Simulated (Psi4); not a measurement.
Psi4 was given this input:
```
memory 2 GB

molecule {
0 1
  Ge    0.49553809   -0.14955450    0.50339780
  H     1.70367317   -0.31521824   -0.63492555
  Cl   -1.03299366    0.30005659   -0.91022377
}

set basis cc-pvdz

energy('b3lyp')
print_variables()
```

Problem. What does this run give for the dipole moment, nuclear repulsion energy, total energy, number of basis functions?

Solution. 
The dipole moment is 1.45 D. The nuclear repulsion energy is 148.4944 Eh and the total energy comes out as -2537.7433 Eh. The number of basis functions is 50.
